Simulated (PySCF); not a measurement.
PySCF input file for In(Me)3(NH3) cation (C3H12InN), SMILES N.[CH3][In]([CH3])[CH3] (of its parts, which are bonded in the computed structure), charge +1, multiplicity 2, TDA-PBE0/def2-SVPD. Geometry: B3LYP-D3(BJ)/def2-SVP. The spin state was assumed, not searched. The isomer is the one that the SMILES or the coordinates give; other isomers of the formula were not compared. The def2 effective core potentials stand for the cores of In; spin–orbit coupling is left out.

```python
import numpy as np
from pyscf import gto, scf, dft, tdscf

mol = gto.M(
    atom='''
    In   -0.21568355    0.16297312   -0.11199046
    C     0.54857665    2.15178955    0.18401034
    H     1.58463211    2.10102834    0.54639670
    H    -0.07592669    2.68043644    0.91678825
    H     0.51760304    2.68851450   -0.77596875
    C     0.42874083   -0.74368824    2.32300254
    H     1.35548561   -0.18177015    2.46793229
    H     0.48718928   -1.80960794    2.08557553
    H    -0.47723654   -0.37682891    2.81452150
    C    -1.72053766   -1.32316773   -0.50358892
    H    -2.60332795   -1.12659719    0.11966262
    H    -1.32218117   -2.32209642   -0.27803031
    H    -2.00358260   -1.26770930   -1.56537499
    N     1.66492370   -0.84114798   -1.22856902
    H     1.57429382   -1.85554921   -1.33998168
    H     2.55629980   -0.67645124   -0.75082274
    H     1.78010072   -0.46061781   -2.17372628
    ''',
    basis='def2-SVPD',
    ecp={'In': 'def2-svp'},
    charge=1,
    spin=1,
    max_memory=1600,
    verbose=4,
)
mf = dft.UKS(mol, xc='pbe0').density_fit(auxbasis='def2-universal-jkfit')
mf.grids.level = 3
mf.conv_tol = 1e-9
mf.max_cycle = 100
mf.kernel()
fine, coarse = mf.grids, dft.Grids(mol).set(level=1).build(with_non0tab=True)
for _ in range(3):  # follow internal instabilities
    mf.grids = coarse
    mo, _, stable, _ = mf.stability(return_status=True, nroots=4)
    mf.grids = fine
    if stable:
        break
    mf.kernel(mf.make_rdm1(mo, mf.mo_occ))
mf.grids = dft.Grids(mol).set(level=1).build(with_non0tab=True)  # coarser grid for the response kernel
td = tdscf.TDA(mf)
td.nstates = 6
td.conv_tol = 1e-4
td.kernel(x0=td.get_init_guess(mf, 11))
td.analyze(verbose=3)
```

Log of the run:

```
PySCF version 2.14.0

[INPUT] verbose = 4
[INPUT] num. atoms = 17
[INPUT] num. electrons = 57
[INPUT] charge = 1
[INPUT] spin (= nelec alpha-beta = 2S) = 1
[INPUT] symmetry False subgroup None
[INPUT] Mole.unit = angstrom
[INPUT] Symbol           X                Y                Z      unit          X                Y                Z       unit  Magmom
[INPUT]  1 In    -0.215683550000   0.162973120000  -0.111990460000 AA   -0.407582839074   0.307974562466  -0.211631297964 Bohr   0.0
[INPUT]  2 C      0.548576650000   2.151789550000   0.184010340000 AA    1.036659626831   4.066292927201   0.347729146688 Bohr   0.0
[INPUT]  3 H      1.584632110000   2.101028340000   0.546396700000 AA    2.994520696092   3.970368142550   1.032540118366 Bohr   0.0
[INPUT]  4 H     -0.075926690000   2.680436440000   0.916788250000 AA   -0.143480649645   5.065290765904   1.732478706719 Bohr   0.0
[INPUT]  5 H      0.517603040000   2.688514500000  -0.775968750000 AA    0.978127986842   5.080556086922  -1.466368418721 Bohr   0.0
[INPUT]  6 C      0.428740830000  -0.743688240000   2.323002540000 AA    0.810202747119  -1.405367095660   4.389838587269 Bohr   0.0
[INPUT]  7 H      1.355485610000  -0.181770150000   2.467932290000 AA    2.561496568689  -0.343495801121   4.663716122071 Bohr   0.0
[INPUT]  8 H      0.487189280000  -1.809607940000   2.085575530000 AA    0.920654310024  -3.419663399438   3.941166563795 Bohr   0.0
[INPUT]  9 H     -0.477236540000  -0.376828910000   2.814521500000 AA   -0.901846357235  -0.712103435718   5.318674806700 Bohr   0.0
[INPUT] 10 C     -1.720537660000  -1.323167730000  -0.503588920000 AA   -3.251344964400  -2.500424626562  -0.951645138166 Bohr   0.0
[INPUT] 11 H     -2.603327950000  -1.126597190000   0.119662620000 AA   -4.919576837925  -2.128960141805   0.226129579148 Bohr   0.0
[INPUT] 12 H     -1.322181170000  -2.322096420000  -0.278030310000 AA   -2.498560298357  -4.388126268633  -0.525401140228 Bohr   0.0
[INPUT] 13 H     -2.003582600000  -1.267709300000  -1.565374990000 AA   -3.786222381944  -2.395623382564  -2.958130013344 Bohr   0.0
[INPUT] 14 N      1.664923700000  -0.841147980000  -1.228569020000 AA    3.146249811298  -1.589539312431  -2.321658972925 Bohr   0.0
[INPUT] 15 H      1.574293820000  -1.855549210000  -1.339981680000 AA    2.974984159395  -3.506479817553  -2.532198387135 Bohr   0.0
[INPUT] 16 H      2.556299800000  -0.676451240000  -0.750822740000 AA    4.830706514280  -1.278307580222  -1.418849346696 Bohr   0.0
[INPUT] 17 H      1.780100720000  -0.460617810000  -2.173726280000 AA    3.363902834941  -0.870441508997  -4.107747338970 Bohr   0.0

nuclear repulsion = 276.711344348779
number of shells = 92
number of NR pGTOs = 307
number of NR cGTOs = 208
basis = def2-SVPD
ecp = {'In': 'def2-svp'}


[settings echo left out]
init E= -343.997440332932
  alpha nocc = 29  HOMO = -0.600323439425949  LUMO = -0.497599765351358
  beta  nocc = 28  HOMO = -0.693750903623321  LUMO = -0.600323439425948

WARN: HOMO -0.600323439425949 >= LUMO -0.600323439425948

cycle= 1 E= -364.56023886987  delta_E= -20.6  |g|= 1.58  |ddm|= 12.4
  alpha nocc = 29  HOMO = -0.119192930279297  LUMO = -0.10281720013486

WARN: beta  nocc = 28  HOMO -0.11737157337029 >= LUMO -0.116528263387147


WARN: HOMO -0.11737157337029 >= LUMO -0.116528263387147

cycle= 2 E= -358.172761867643  delta_E= 6.39  |g|= 3.94  |ddm|= 16.5
  alpha nocc = 29  HOMO = -0.373128510737853  LUMO = -0.166639519636304
  beta  nocc = 28  HOMO = -0.424298730495085  LUMO = -0.304636866577253
  HOMO = -0.373128510738  LUMO = -0.304636866577  gap/eV = 1.86375
cycle= 3 E= -365.797925740985  delta_E= -7.63  |g|= 0.154  |ddm|=   14
  alpha nocc = 29  HOMO = -0.448500675902208  LUMO = -0.170748810023973
  beta  nocc = 28  HOMO = -0.443333277943644  LUMO = -0.326889614967282
  HOMO = -0.443333277944  LUMO = -0.326889614967  gap/eV = 3.16859
cycle= 4 E= -365.808436473963  delta_E= -0.0105  |g|= 0.113  |ddm|= 0.642
  alpha nocc = 29  HOMO = -0.428762956666383  LUMO = -0.164908621001372
  beta  nocc = 28  HOMO = -0.433528393712606  LUMO = -0.285658074058142
  HOMO = -0.428762956666  LUMO = -0.285658074058  gap/eV = 3.89408
cycle= 5 E= -365.815786574798  delta_E= -0.00735  |g|= 0.0198  |ddm|= 0.183
  alpha nocc = 29  HOMO = -0.435535758820478  LUMO = -0.164796050226496
  beta  nocc = 28  HOMO = -0.434941511477874  LUMO = -0.287361757327384
  HOMO = -0.434941511478  LUMO = -0.287361757327  gap/eV = 4.01585
cycle= 6 E= -365.816083215683  delta_E= -0.000297  |g|= 0.00909  |ddm|= 0.0488
  alpha nocc = 29  HOMO = -0.435946353467563  LUMO = -0.165862949784856
  beta  nocc = 28  HOMO = -0.437092980400273  LUMO = -0.284933555398396
  HOMO = -0.435946353468  LUMO = -0.284933555398  gap/eV = 4.10927
cycle= 7 E= -365.816151126935  delta_E= -6.79e-05  |g|= 0.00252  |ddm|= 0.0207
  alpha nocc = 29  HOMO = -0.43618259108522  LUMO = -0.165817667024998
  beta  nocc = 28  HOMO = -0.436471097494346  LUMO = -0.284600450176082
  HOMO = -0.436182591085  LUMO = -0.284600450176  gap/eV = 4.12476
cycle= 8 E= -365.816155414163  delta_E= -4.29e-06  |g|= 0.00178  |ddm|= 0.00625
  alpha nocc = 29  HOMO = -0.43621549910633  LUMO = -0.16580309779475
  beta  nocc = 28  HOMO = -0.436638060047068  LUMO = -0.284437947828515
  HOMO = -0.436215499106  LUMO = -0.284437947829  gap/eV = 4.13008
cycle= 9 E= -365.81615743207  delta_E= -2.02e-06  |g|= 0.000326  |ddm|= 0.00246
  alpha nocc = 29  HOMO = -0.436199555313955  LUMO = -0.165802569685871
  beta  nocc = 28  HOMO = -0.436610502935562  LUMO = -0.284416876547166
  HOMO = -0.436199555314  LUMO = -0.284416876547  gap/eV = 4.13022
cycle= 10 E= -365.81615751879  delta_E= -8.67e-08  |g|= 0.000223  |ddm|= 0.00081
  alpha nocc = 29  HOMO = -0.436207329490775  LUMO = -0.16579681175935
  beta  nocc = 28  HOMO = -0.436602906052387  LUMO = -0.284424612836858
  HOMO = -0.436207329491  LUMO = -0.284424612837  gap/eV = 4.13022
cycle= 11 E= -365.816157548137  delta_E= -2.93e-08  |g|= 7.29e-05  |ddm|= 0.000341
  alpha nocc = 29  HOMO = -0.436211322080221  LUMO = -0.165804619644808
  beta  nocc = 28  HOMO = -0.43661489269768  LUMO = -0.284425366692409
  HOMO = -0.43621132208  LUMO = -0.284425366692  gap/eV = 4.13031
cycle= 12 E= -365.816157550522  delta_E= -2.39e-09  |g|= 3.18e-05  |ddm|= 0.000132
  alpha nocc = 29  HOMO = -0.436210669291475  LUMO = -0.165801517876059
  beta  nocc = 28  HOMO = -0.436609484124119  LUMO = -0.284428352942026
  HOMO = -0.436210669291  LUMO = -0.284428352942  gap/eV = 4.13021
cycle= 13 E= -365.816157551132  delta_E= -6.1e-10  |g|= 5.91e-06  |ddm|= 7.6e-05
  alpha nocc = 29  HOMO = -0.436208816050249  LUMO = -0.165800920065841
  beta  nocc = 28  HOMO = -0.436608537085531  LUMO = -0.28442646165896
  HOMO = -0.43620881605  LUMO = -0.284426461659  gap/eV = 4.13021
Extra cycle  E= -365.816157551127  delta_E= 5.23e-12  |g|= 7.02e-06  |ddm|= 1.84e-05
converged SCF energy = -365.816157551127  <S^2> = 0.75438177  2S+1 = 2.004377
tot grids = 58416
uhf_internal: lowest eigs of H = [0.19754267 0.3077709  0.3393509  0.40802268]
<class 'pyscf.df.df_jk.DFUKS'> wavefunction is stable in the internal stability analysis
tot grids = 58416


******** <class 'pyscf.tdscf.uks.TDA'> for <class 'pyscf.df.df_jk.DFUKS'> ********
nstates = 6
deg_eia_thresh = 1.000e-03
wfnsym = None
conv_tol = 0.0001
eigh lindep = 1e-12
eigh level_shift = 0
eigh max_cycle = 100


Excitation energies (eV)
[2.88472096 4.32742718 5.48435576 5.80796248 5.82084202 6.11259202]

** Excitation energies and oscillator strengths **
Excited State   1:      2.88472 eV    429.80 nm  f=0.0205
Excited State   2:      4.32743 eV    286.51 nm  f=0.0369
Excited State   3:      5.48436 eV    226.07 nm  f=0.0000
Excited State   4:      5.80796 eV    213.47 nm  f=0.0002
Excited State   5:      5.82084 eV    213.00 nm  f=0.0004
Excited State   6:      6.11259 eV    202.83 nm  f=0.0003
```

The run converged.
